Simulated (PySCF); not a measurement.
C4H16In2N2, singlet, geometry from GFN2-xTB (such geometries of metal compounds can be far from the true shape) (all electrons, no relativity); PBE-D3ZERO/STO-3G (PySCF).

The PySCF input:
```python
from pyscf import gto, scf, dft

mol = gto.Mole()
mol.atom = '''
    In    1.669625    0.014061   -0.041469
    In   -1.669625   -0.014061    0.041469
    N    -0.012786    1.513279   -0.001651
    H    -0.035790    2.125453   -0.814481
    H    -0.000143    2.127526    0.809840
    C     2.430505   -0.002073    2.037823
    H     3.034121   -0.889919    2.217143
    H     1.574424   -0.007726    2.711384
    H     3.037554    0.879344    2.235290
    C     2.325971    0.042131   -2.155960
    H     2.937219   -0.829025   -2.383686
    H     2.904912    0.939937   -2.364651
    H     1.437536    0.033092   -2.786192
    N     0.012786   -1.513279    0.001651
    H    -0.004533   -2.127565   -0.809724
    H     0.040466   -2.125413    0.814364
    C    -2.326391    0.007528    2.155906
    H    -2.922836   -0.873333    2.385543
    H    -2.920423    0.895877    2.362648
    H    -1.437941    0.014878    2.786140
    C    -2.430085   -0.047587   -2.037769
    H    -3.018610   -0.945895   -2.215140
    H    -1.574018   -0.040244   -2.711332
    H    -3.051937    0.823014   -2.237147
'''
mol.basis = 'sto-3g'
mol.charge = 0
mol.spin = 0
mol.verbose = 3
mol.build()

mf = dft.RKS(mol)
mf.xc = 'pbe'
mf.disp = 'd3zero'
mf.kernel()
mf.analyze()
```

What the program printed (banner, timings and long lists left out):

```
converged SCF energy = -11636.5574198684
**** MO energy ****
MO #1   energy= -973.935767176177  occ= 2
MO #2   energy= -973.935767033223  occ= 2
MO #3   energy= -140.642441395407  occ= 2
MO #4   energy= -140.642152159607  occ= 2
MO #5   energy= -133.675625780718  occ= 2
MO #6   energy= -133.675625047703  occ= 2
MO #7   energy= -133.6754336057    occ= 2
MO #8   energy= -133.675427761444  occ= 2
MO #9   energy= -133.675101099994  occ= 2
MO #10  energy= -133.675087600251  occ= 2
MO #11  energy= -25.221378803794   occ= 2
MO #12  energy= -25.2203597780808  occ= 2
MO #13  energy= -22.6506656962145  occ= 2
MO #14  energy= -22.6506366446327  occ= 2
MO #15  energy= -22.6489403480276  occ= 2
MO #16  energy= -22.6483914344577  occ= 2
MO #17  energy= -22.647364158788   occ= 2
MO #18  energy= -22.6471293588626  occ= 2
MO #19  energy= -15.1156826964818  occ= 2
MO #20  energy= -15.1156794198428  occ= 2
MO #21  energy= -15.1155483563381  occ= 2
MO #22  energy= -15.1155347159852  occ= 2
MO #23  energy= -15.1136906635053  occ= 2
MO #24  energy= -15.1136883643564  occ= 2
MO #25  energy= -15.1131096992729  occ= 2
MO #26  energy= -15.1131025160446  occ= 2
MO #27  energy= -15.1125009666447  occ= 2
MO #28  energy= -15.1124940737715  occ= 2
MO #29  energy= -13.7652710679171  occ= 2
MO #30  energy= -13.7649632163053  occ= 2
MO #31  energy= -9.63004520203745  occ= 2
MO #32  energy= -9.62998816733494  occ= 2
MO #33  energy= -9.62985006775357  occ= 2
MO #34  energy= -9.62983032013723  occ= 2
MO #35  energy= -3.32548270349629  occ= 2
MO #36  energy= -3.32533780574084  occ= 2
MO #37  energy= -2.30341982925543  occ= 2
MO #38  energy= -2.30338708020491  occ= 2
MO #39  energy= -2.2993324693583   occ= 2
MO #40  energy= -2.29909770161403  occ= 2
MO #41  energy= -2.29709670216825  occ= 2
MO #42  energy= -2.29706956799918  occ= 2
MO #43  energy= -0.718426615118298 occ= 2
MO #44  energy= -0.713984372308763 occ= 2
MO #45  energy= -0.541154299608633 occ= 2
MO #46  energy= -0.540443080752016 occ= 2
MO #47  energy= -0.538361684124125 occ= 2
MO #48  energy= -0.537214662581106 occ= 2
MO #49  energy= -0.382475576388052 occ= 2
MO #50  energy= -0.377835306013988 occ= 2
MO #51  energy= -0.316800404164638 occ= 2
MO #52  energy= -0.283626645585502 occ= 2
MO #53  energy= -0.282940344948791 occ= 2
MO #54  energy= -0.281421524585858 occ= 2
MO #55  energy= -0.28076465962134  occ= 2
MO #56  energy= -0.280609282719863 occ= 2
MO #57  energy= -0.279325353301026 occ= 2
MO #58  energy= -0.278901568906186 occ= 2
MO #59  energy= -0.278432364456367 occ= 2
MO #60  energy= -0.241890614642224 occ= 2
MO #61  energy= -0.229508427611964 occ= 2
MO #62  energy= -0.199911070926729 occ= 2
MO #63  energy= -0.194219112068985 occ= 2
MO #64  energy= -0.182438577440391 occ= 2
MO #65  energy= -0.158977815758552 occ= 2
MO #66  energy= -0.158240317434511 occ= 2
MO #67  energy= -0.116456147941879 occ= 2
MO #68  energy= -0.115510511000432 occ= 2
MO #69  energy= -0.112552579850993 occ= 2
MO #70  energy= -0.111927473819147 occ= 2
MO #71  energy= -0.0952455191614788 occ= 2
MO #72  energy= -0.0933103061082279 occ= 2
MO #73  energy= -0.0906504311206918 occ= 2
MO #74  energy= -0.088334009340203 occ= 2
MO #75  energy= -0.0875224712374473 occ= 2
MO #76  energy= -0.0646795780286045 occ= 2
MO #77  energy= 0.153725389788588  occ= 0
MO #78  energy= 0.161774100608947  occ= 0
MO #79  energy= 0.176988743951267  occ= 0
MO #80  energy= 0.206584325766941  occ= 0
MO #81  energy= 0.213672238066865  occ= 0
MO #82  energy= 0.293642122958554  occ= 0
MO #83  energy= 0.323458782644857  occ= 0
MO #84  energy= 0.361021780384303  occ= 0
 ** Mulliken atomic charges  **
charge of    0In =      0.40397
charge of    1In =      0.40397
charge of    2N =     -0.31242
charge of    3H =      0.12416
charge of    4H =      0.12416
charge of    5C =     -0.27151
charge of    6H =      0.03484
charge of    7H =      0.03179
charge of    8H =      0.03494
charge of    9C =     -0.27151
charge of   10H =      0.03494
charge of   11H =      0.03484
charge of   12H =      0.03179
charge of   13N =     -0.31242
charge of   14H =      0.12416
charge of   15H =      0.12416
charge of   16C =     -0.27151
charge of   17H =      0.03494
charge of   18H =      0.03484
charge of   19H =      0.03179
charge of   20C =     -0.27151
charge of   21H =      0.03484
charge of   22H =      0.03179
charge of   23H =      0.03494
Dipole moment(X, Y, Z, Debye): -0.00000,  0.00000,  0.00000
```
